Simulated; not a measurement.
Problem. Successive ionisation energies (eV) of one element, from differences of total energies of ions in their ground configurations, starting at charge 22: 502.89, 526.48, 710.06, 744.57, 779.46, 814.72, 850.34, 886.33, 922.66, 959.32, 996.31, 1033.6, 1267.3, 1308.2, 1349.3, 1390.6, 1432.2, 1474.0, 1708.5, 1754.4, 2089.0, 2167.3. All-electron calculation, Dirac Kohn-Sham, PBE, spin-unpolarised, spherical densities, point nucleus; open shells are shared between the two j in proportion to 2j + 1. Program: a radial shooting solver on a logarithmic mesh with Libxc functionals. Which element is it?

Solution. Nobelium (Z = 102). The first species listed is No22+ in [Hg], the last No43+ in [Kr] 4d10 4f13.

Run times: 23 timed runs behind this needed 0.14 to 0.2 s of wall time each (median 0.17 s), on one thread (processor not recorded).
